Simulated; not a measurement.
Cartesian coordinates (Å):
SMILES: c1c[nH]cn1
```xyz
9

C      1.0896     0.5730    -0.0282
C      0.6823    -0.7271     0.0648
N     -0.6855    -0.6741     0.0415
C     -1.0386     0.6306    -0.0624
N      0.0098     1.4096    -0.1068
H      2.0998     0.9513    -0.0427
H      1.2221    -1.6558     0.1429
H     -1.3105    -1.4587     0.0923
H     -2.0689     0.9512    -0.1013
```
Charge 0, multiplicity 1.

Method: the program with frozen-core CCSD(T)/cc-pVTZ // PBE0-D3(BJ)/def2-TZVP.

```json
{
  "HF energy": "-224.89535 Ha",
  "MP2 correlation energy": "-0.88050 Ha"
}
```

Task: Estimate the CCSD correlation energy, the (T) correction, the total energy and the T1 diagnostic.

Result: 
```
Property                         Value
-----------------------  -------------
CCSD correlation energy    -0.89075 Ha
(T) correction             -0.04559 Ha
CCSD(T) total energy     -225.83169 Ha
T1 diagnostic                    0.012
```
